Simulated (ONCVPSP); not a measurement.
## Building the ONCV potential for Si (Z = 14) (PBE, scalar-relativistic).

Input for ONCVPSP 4.0.1:

```
# ATOM AND REFERENCE CONFIGURATION
# atsym  z   nc   nv     iexc    psfile
  Si 14.00    1    4        4      upf
#
#   n    l    f
    1    0    2.00
    2    0    2.00
    2    1    6.00
    3    0    2.00
    3    1    2.00
#
# PSEUDOPOTENTIAL AND OPTIMIZATION
# lmax
    2
#
#   l,   rc,      ep,       ncon, nbas, qcut
    0    0.90    0.00    3    8   17.00
    1    1.15    0.00    4    8   13.30
    2    1.00    0.37    4    9   10.10
#
# LOCAL POTENTIAL
# lloc, lpopt,  rc(5),   dvloc0
    4    4    0.75    0.00
#
# VANDERBILT-KLEINMAN-BYLANDER PROJECTORs
# l, nproj, debl
    0    2    2.90
    1    2    0.90
    2    2    2.10
#
# MODEL CORE CHARGE
# icmod, fcfact, rcfact
    2    0.25    0.85
#
# LOG DERIVATIVE ANALYSIS
# epsh1, epsh2, depsh
   -7.00    5.00    0.04
#
# OUTPUT GRID
# rlmax, drl
    6.00    0.01
#
# TEST CONFIGURATIONS
# ncnf
    4
# nvcnf
#   n    l    f
    4
    2    0    2.00
    2    1    6.00
    3    0    2.00
    3    1    1.00
#
    4
    2    0    2.00
    2    1    6.00
    3    0    2.00
    3    1    0.00
#
    4
    2    0    2.00
    2    1    6.00
    3    0    1.00
    3    1    0.00
#
    4
    2    0    2.00
    2    1    6.00
    3    0    1.00
    3    1    2.00
#
```

Command:

```bash
oncvpsp.x < Si.dat > Si.out
```

Resulting log (shortened: citation, most of the input echo, consistency checks and plot data are left out):

```
ONCVPSP  (Optimized Norm-Conservinng Vanderbilt PSeudopotential)
scalar-relativistic version 4.0.1

#   n    l    f        energy (Ha)
    1    0    2.00    -6.5631993E+01
    2    0    2.00    -5.1265474E+00
    2    1    6.00    -3.5117357E+00
    3    0    2.00    -3.9736459E-01
    3    1    2.00    -1.4998149E-01

Reference configufation results
  iterations    26
  all-electron total energy (Ha)   -2.89836820D+02

Begin loop to  construct optimized pseudo wave functions
and semi-local pseudopoentials for all angular momenta

Calculating optimized projector #   1

 for l=   0

    Fraction of norm inside rc  0.904618
    Optimizing pswf for qcut=  17.00 a_B^-1,  ecut= 144.42 Ha
    Residual kinetic energy error=  7.89D-09 Ha

    Energy error per electron        Cutoff
         Ha          eV             Ha
         0.01000     0.27211       46.76
         0.00100     0.02721       73.58
         0.00010     0.00272       91.75
         0.00001     0.00027      107.23

Calculating optimized projector #   2

 for l=   0

    Fraction of norm inside rc  0.038926
    Optimizing pswf for qcut=  17.00 a_B^-1,  ecut= 144.42 Ha
    Residual kinetic energy error=  3.80D-09 Ha

    Energy error per electron        Cutoff
         Ha          eV             Ha
         0.01000     0.27211       17.70
         0.00100     0.02721       58.74
         0.00010     0.00272       85.73
         0.00001     0.00027      104.61

Calculating optimized projector #   1

 for l=   1

    Fraction of norm inside rc  0.967908
    Optimizing pswf for qcut=  13.30 a_B^-1,  ecut=  88.43 Ha
    Residual kinetic energy error=  9.79D-07 Ha

    Energy error per electron        Cutoff
         Ha          eV             Ha
         0.01000     0.27211       56.27
         0.00100     0.02721       66.90
         0.00010     0.00272       75.16
         0.00001     0.00027       81.71

Calculating optimized projector #   2

 for l=   1

    Fraction of norm inside rc  0.042078
    Optimizing pswf for qcut=  13.30 a_B^-1,  ecut=  88.43 Ha
    Residual kinetic energy error=  1.37D-06 Ha

    Energy error per electron        Cutoff
         Ha          eV             Ha
         0.01000     0.27211       45.20
         0.00100     0.02721       60.18
         0.00010     0.00272       72.07
         0.00001     0.00027       80.97

   Wellstate for l =  2  n =  3
     eigenvalue =   0.3700
     asymptotic potential =   0.8700
     half-point radius =  3.8465

   Wellstate for l =  2  n =  4
     eigenvalue =   2.4700
     asymptotic potential =   2.9700
     half-point radius =  2.5364

Calculating optimized projector #   1

 for l=   2

    Fraction of norm inside rc  0.027686
    Optimizing pswf for qcut=  10.08 a_B^-1,  ecut=  50.82 Ha
    Residual kinetic energy error=  2.43D-05 Ha

    Energy error per electron        Cutoff
         Ha          eV             Ha
         0.01000     0.27211       14.22
         0.00100     0.02721       28.80
         0.00010     0.00272       42.30
         0.00001     0.00027       82.33

Calculating optimized projector #   2

 for l=   2

    Fraction of norm inside rc  0.119283
    Optimizing pswf for qcut=  10.08 a_B^-1,  ecut=  50.82 Ha
    Residual kinetic energy error=  2.43D-04 Ha

    Energy error per electron        Cutoff
         Ha          eV             Ha
         0.01000     0.27211       29.35
         0.00100     0.02721       43.34
         0.00010     0.00272       56.33
         0.00001     0.00027      138.67

Construct Vanderbilt / Kleinmman-Bylander projectors

B matrix Hermiticity error, ll=   0
   1   2    5.0943E-04

  Orthonormal projector coefficients  8.5312E+00 -7.7495E-01

B matrix Hermiticity error, ll=   1
   1   2    2.3605E-04

  Orthonormal projector coefficients -1.2042E+01 -3.3479E+00

B matrix Hermiticity error, ll=   2
   1   2    3.2226E-05

  Orthonormal projector coefficients -9.2977E+00 -1.7801E+00

Model core correction analysis
  based on d2Exc/dn_idn_j

d2excae - all-electron derivatives

   -8.406219D-02   -7.550583D-02   -4.660926D-03   -2.231667D-03
   -7.550721D-02   -8.178019D-02   -4.943274D-03   -3.008819D-03
   -4.660509D-03   -4.942976D-03   -3.640456D-02   -2.812840D-02
   -2.231689D-03   -3.008900D-03   -2.812867D-02   -2.725833D-02

d2excps - pseudofunction derivatives with no core correction

   -8.605060D-02   -7.667572D-02   -5.338371D-03   -2.705623D-03
   -7.667685D-02   -7.813222D-02   -4.701863D-03   -2.785819D-03
   -5.338684D-03   -4.701546D-03   -3.640597D-02   -2.812000D-02
   -2.705768D-03   -2.785911D-03   -2.812027D-02   -2.724053D-02

rms 2nd derivative error    1.161436E-03

amplitude prefactor, scale prefactor
    5.1750    1.3563

d2excps - pseudofunction derivatives with core correction

   -7.796468D-02   -7.638317D-02   -4.650953D-03   -2.673323D-03
   -7.638287D-02   -7.862303D-02   -4.663348D-03   -2.801438D-03
   -4.650523D-03   -4.663034D-03   -3.634782D-02   -2.811676D-02
   -2.673372D-03   -2.801539D-03   -2.811704D-02   -2.724091D-02

rms 2nd derivative error    1.755716E-03

Pseudoatom total energy  -98.407348

Diagnostic tests using Vanderbilt-Kleinman-Bylander pseudopotentials
  1 or more projectors used as specified by nproj input data

   l    rcore       rmatch      e in        delta e   norm test  slope test

   0   0.9045223   0.9319856  -5.1265474  -0.0000020   1.0002015   1.0002000
   0   0.9045223   0.9319856  -0.3973646   0.0000151   1.0000705   1.0000631

   1   1.1559432   1.1910402  -3.5117357  -0.0000018   1.0001751   1.0001703
   1   1.1559432   1.1910402  -0.1499815   0.0000078   1.0000481   1.0000412

   2   1.0013478   1.0317509   0.3700000   0.0000458   1.0001003   1.0001003
   2   1.0013478   1.0317509   2.4700000   0.0000728   1.0001683   1.0001683

 Testing for bound ghosts
   n   l    E NL Schr. Eq   E Basis Diag.   E Cutoff

   1   0       -5.126549       -5.126500    321.71
   2   0       -0.397349       -0.010392    321.71

   2   1       -3.511737       -3.511727    227.67
   3   1       -0.149974        0.054286    227.67

 Testing for highly-localized positive-energy ghosts
       l    <radius>/rc     E Basis Diag.   E Cutoff

Test configuration 0

   n   l     f        eae           eps        diff
   1   0  2.0000  -65.63199305
   2   0  2.0000   -5.12654738   -5.12654940   -2.02D-06
   2   1  6.0000   -3.51173570   -3.51173748   -1.77D-06
   3   0  2.0000   -0.39736459   -0.39734950    1.51D-05
   3   1  2.0000   -0.14998149   -0.14997368    7.81D-06

    Total energies and differences
      AE_ref= -2.89836820D+02  AE_tst= -2.89836820D+02  dif=  0.00D+00
      PS_ref= -9.84073484D+01  PS_tst= -9.84073484D+01  dif= -5.26D-13
      PSP excitation error=  5.26D-13

Test configuration 1

   n   l     f        eae           eps        diff
   1   0  2.0000  -65.98789348
   2   0  2.0000   -5.47570426   -5.47534896    3.55D-04
   2   1  6.0000   -3.86146401   -3.86030696    1.16D-03
   3   0  2.0000   -0.69950321   -0.69947642    2.68D-05
   3   1  1.0000   -0.42834919   -0.42829923    5.00D-05

    Total energies and differences
      AE_ref= -2.89836820D+02  AE_tst= -2.89552380D+02  dif=  2.84D-01
      PS_ref= -9.84073484D+01  PS_tst= -9.81229180D+01  dif=  2.84D-01
      PSP excitation error=  9.91D-06

Test configuration 2

   n   l     f        eae           eps        diff
   1   0  2.0000  -66.43699071
   2   0  2.0000   -5.90942986   -5.90858379    8.46D-04
   2   1  6.0000   -4.29635628   -4.29291541    3.44D-03
   3   0  2.0000   -1.04868596   -1.04861179    7.42D-05

    Total energies and differences
      AE_ref= -2.89836820D+02  AE_tst= -2.88964655D+02  dif=  8.72D-01
      PS_ref= -9.84073484D+01  PS_tst= -9.75352774D+01  dif=  8.72D-01
      PSP excitation error=  9.46D-05

Test configuration 3

   n   l     f        eae           eps        diff
   1   0  2.0000  -67.01663042
   2   0  2.0000   -6.46352154   -6.46481088   -1.29D-03
   2   1  6.0000   -4.85157200   -4.84735706    4.21D-03
   3   0  1.0000   -1.45115744   -1.45132258   -1.65D-04

    Total energies and differences
      AE_ref= -2.89836820D+02  AE_tst= -2.87716225D+02  dif=  2.12D+00
      PS_ref= -9.84073484D+01  PS_tst= -9.62867829D+01  dif=  2.12D+00
      PSP excitation error=  2.97D-05

Test configuration 4

   n   l     f        eae           eps        diff
   1   0  2.0000  -66.04811752
   2   0  2.0000   -5.53439407   -5.53595405   -1.56D-03
   2   1  6.0000   -3.91967389   -3.92025982   -5.86D-04
   3   0  1.0000   -0.72644023   -0.72651787   -7.76D-05
   3   1  2.0000   -0.45152759   -0.45153776   -1.02D-05

    Total energies and differences
      AE_ref= -2.89836820D+02  AE_tst= -2.89279311D+02  dif=  5.58D-01
      PS_ref= -9.84073484D+01  PS_tst= -9.78497990D+01  dif=  5.58D-01
      PSP excitation error= -4.05D-05
```

The run took about 4.9 s on one core of a shared server CPU.
